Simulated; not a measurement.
Consider the formal exchange of groups at the Si–C bond: `FC([SiH3])Br` + `C=[CH][AlH][F]` → `C=[CH][Al]([F])[SiH3]` + `FCBr`.

Gas-phase electronic energies from the program, PBE0-D4/def2-TZVP geometries. CCSD(T)/CBS adds triple-zeta CCSD(T) − MP2 to the extrapolated MP2 energy (def2 sets, frozen cores). DFT in def2-TZVPP. For Br outer-core shells are correlated without core-valence functions, which leaves a few kJ/mol of doubt a bond. Scalar relativity is left out up to krypton. Each species was taken in one conformer, which may not be the lowest.

`FC([SiH3])Br`:

Z-matrix (Å, degrees):
```
C
Si 1 1.904
Br 1 1.953 2 108.3
F 1 1.366 2 111.5 3 120.3
H 1 1.091 2 114.6 3 -116.3
H 2 1.482 1 107.7 3 62.1
H 2 1.480 1 108.3 3 -58.5
H 2 1.486 1 108.4 3 -178.7
```

`C=[CH][AlH][F]`:

Z-matrix (Å, degrees):
```
C
C 1 1.336
H 1 1.089 2 121.9
H 1 1.089 2 123.0 3 -180.0
Al 2 1.926 1 117.9 3 0.0
H 2 1.089 1 117.5 3 -180.0
F 5 1.652 2 120.4 1 179.9
H 5 1.578 2 121.7 1 -0.1
```

`C=[CH][Al]([F])[SiH3]`:

```xyz
11

C     0.694   -1.765   -0.731
C     1.066   -0.604   -1.277
Al    0.361    1.027   -0.522
F     0.805    2.480   -1.177
Si   -1.178    1.025    1.385
H     0.012   -1.811    0.118
H     1.042   -2.730   -1.092
H     1.750   -0.643   -2.123
H    -2.416    0.258    1.063
H    -0.554    0.364    2.567
H    -1.583    2.399    1.789
```

`FCBr`:

Cartesian coordinates in Å:
```
F 0.151 1.337 -0.289
C -0.019 0.071 0.155
Br 0.110 -1.189 -1.307
H 0.771 -0.180 0.860
H -1.014 -0.039 0.581
```

(1) Is it downhill or uphill in electronic energy at CCSD(T)/CBS, and by how much? (Best estimate.)

(2) What do these levels give: PBE-D4, r2SCAN-D4, HF/def2-TZVPP, HF/def2-QZVPP, MP2/def2-QZVPP, SCS-MP2/def2-QZVPP? (Best estimate.)

Largest T1 diagnostic among the species: 0.013.

Answers

(1) The calculation gave: Downhill: ΔE = -24.0 kJ/mol.

(2) The calculation gave: PBE-D4 -36.2, r2SCAN-D4 -29.0, HF/def2-TZVPP -25.0, HF/def2-QZVPP -24.2, MP2/def2-QZVPP -18.1, SCS-MP2/def2-QZVPP -18.1 kJ/mol.

Wall-clock times of runs on species here (5 to 11 atoms): PBE-D4/def2-TZVPP single point (4 runs), 0.8 to 2 s each; r2SCAN-D4/def2-TZVPP single point (4 runs), 1.4 to 4 s each; PBE0-D4/def2-TZVP relaxation (4 runs), 6.5 to 22 s each; CCSD(T)/def2-TZVPP single point (4 runs), 4.7 to 94 s each. They ran on 2 to 4 threads of Arm Neoverse V1 or Intel Xeon at 2.8 GHz (where recorded). Some hosts were shared, so the times are rough. The program was a development build.
